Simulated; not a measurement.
The gradient vanishes at this geometry of Ge6 (point group C2h).

```xyz
6

Ge     1.2972     0.0001     0.4919
Ge     1.0731     2.1270    -0.6447
Ge    -1.0731     2.1268     0.6447
Ge    -1.2972    -0.0001    -0.4919
Ge    -1.0731    -2.1270     0.6447
Ge     1.0731    -2.1268    -0.6447
```
Charge 0, spin multiplicity 1.

**Question.** Minimum or saddle, according to PBE/def2-SVP, restricted?

**Answer.** First-order saddle, 66i cm⁻¹. Vibrational wavenumbers (cm⁻¹): 66i, 25, 70, 86, 93, 137 (the lowest ones). The lowest imaginary mode moves mainly Ge1 and Ge4, and the other four atoms less. Stepping along it and relaxing lowers the energy by 5.59 kcal/mol: the atoms rearrange to a network that is three-dimensional, 9 bonds (2 Ge with 2 neighbours, 3 Ge with 3 neighbours, 1 Ge with 5 neighbours), and the point group is then Cs (minimum). Another start of this set ends 36.1 kcal/mol lower than the final point (three-dimensional, 8 bonds (4 Ge with 2 neighbours, 2 Ge with 4 neighbours); D4h). The multiplicity was held at 1; other spin states were not compared, and one may lie lower.
